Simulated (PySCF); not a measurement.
H2OSeZn (SMILES [OH][Zn][SeH]), singlet, geometry from GFN2-xTB (such geometries of metal compounds can be far from the true shape); PySCF with B3LYP/6-31G, IEF-PCM(water).

Starting point, a job that works:

Input for PySCF:
```python
from pyscf import gto, scf, dft, solvent

mol = gto.M(
    atom='''
Zn    0.83016654   -0.38101323    0.14493895
O     1.68039816   -1.51468917   -0.81547639
H     2.53539752   -1.90974828   -0.67015225
Se   -1.16934050    0.70501467    0.04691416
H    -1.12600183    1.48715994    1.25071341
''',
    basis='6-31g',
    verbose=3,
)

mf = dft.RKS(mol)
mf.xc = 'b3lyp'
mf = mf.PCM()
mf.with_solvent.method = 'IEF-PCM'
mf.with_solvent.eps = 78.3553
mf.kernel()
```

It converges to -4256.79440 Eh.

Edit:
```diff
 mf = mf.PCM()
-mf.with_solvent.method = 'IEF-PCM'
+mf.with_solvent.method = 'IEFPCM-SMD'
 mf.with_solvent.eps = 78.3553
```

Q: Predict the outcome of the edited job.

A: The model's name is misspelt. The run stops with an error: `RuntimeError: Unknown implicit solvent model: IEFPCM-SMD`.

Edit:
```diff
 mf.xc = 'b3lyp'
-mf = mf.PCM()
-mf.with_solvent.method = 'IEF-PCM'
-mf.with_solvent.eps = 78.3553
+mf.PCM()
 mf.kernel()
```

Q: What does the program do after this edit?

A: mf.PCM() returns a new object, which wasn't kept. The run ends without an error, but with the wrong result: -4256.76240 Eh against -4256.79440 Eh for the correct input (20.08 kcal/mol).
